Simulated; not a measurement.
Isolated molecules relaxed with PBE0-D4/def2-TZVP; ΔE leaves out vibrations. CCSD(T)/CBS is the MP2 limit (def2-TZVPP, def2-QZVPP) plus CCSD(T) − MP2 in def2-TZVPP, frozen cores. Functionals use def2-TZVPP. B3LYP here is the variant with VWN-RPA as its local correlation; programs differ in this. def2 core potentials past Kr. For Sn outer-core shells are correlated without core-valence functions, which leaves a few kJ/mol of doubt a bond. One conformer a species, not always the lowest.

`Cl[SiH2][SiH](Cl)Cl` + `FC(F)(F)[O][SnH3]` → `FC(F)(F)O[SiH](Cl)Cl` + `Cl[SiH2][SnH3]`  (redistribution)

Is it downhill or uphill in electronic energy at CCSD(T)/CBS, and by how much? (An estimate is asked.)

The calculation gave: Downhill: ΔE = -0.81 eV.

What do these levels give: r2SCAN-D4, PBE0-D4, B3LYP-D4, ωB97X-V, ωB97M-V, B2PLYP, PBE, PBE0, B3LYP, SCS-MP2/def2-TZVPP, HF/def2-QZVPP, MP2/def2-QZVPP? (Best estimate.)

The calculation gave: r2SCAN-D4 -0.80, PBE0-D4 -0.79, B3LYP-D4 -0.77, ωB97X-V -0.76, ωB97M-V -0.85, B2PLYP -0.81, PBE -0.71, PBE0 -0.79, B3LYP -0.77, SCS-MP2/def2-TZVPP -0.83, HF/def2-QZVPP -0.86, MP2/def2-QZVPP -0.86 eV.

Largest T1 diagnostic among the species: 0.013.

From PBE to PBE0 (25 % exact exchange), in def2-TZVPP and without D4, ΔE moves by −0.08 eV.

Wall-clock times of runs on species here (8 to 9 atoms): PBE0-D4/def2-TZVPP single point (4 runs), 2.5 to 3.8 s each on 2 to 4 threads, plus one NVIDIA H100 GPU for one of the runs; PBE0-D4/def2-TZVP vibrational analysis (3 runs), 85 s to 2.8 min each on 2 to 4 threads. They ran on various AMD EPYC, Arm Neoverse and Intel Xeon processors. The hosts and some GPUs were shared, and the program was a development build.
